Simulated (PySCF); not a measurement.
Ga(H)2(F)(MeCN) (C2H5FGaN), SMILES CC#N.[F][GaH2] (of its parts, which are bonded in the computed structure), neutral, multiplicity 1.

The structure is a stationary point at ωB97X-D3(BJ)/def2-SVP. The structure was generated by enumeration; whether it is a known compound was not checked.

Two levels are set side by side: TDDFT-PBE/def2-SVPD (PySCF) and TDDFT-M06-2X/def2-SVPD (PySCF). Vertical, same geometry. The lowest singlet is HOMO→LUMO 100 % with PBE and HOMO→LUMO+1 83 % with the other functional; states are paired by order. Differences are taken from unrounded values.

| quantity | TDDFT-M06-2X | TDDFT-PBE | TDDFT-PBE minus TDDFT-M06-2X |
|---|---|---|---|
| lowest singlet excitation (eV) | 6.51 | 4.40 | -2.11 |
| lowest triplet excitation (TDA) (eV) | 6.36 | 4.37 | -2.00 |
| first bright state (f over 0.05) (eV) | 7.00 | 6.14 | -0.86 |
| its oscillator strength | 0.11 | 0.06 | -0.04 |

A lower first singlet is the usual sign of a functional without exact exchange. Differences between two approximate levels are no errors against the true value.

Rough cost on one machine, each run with all the roots and properties that it gave: TDDFT-M06-2X against TDDFT-PBE about 20 times.
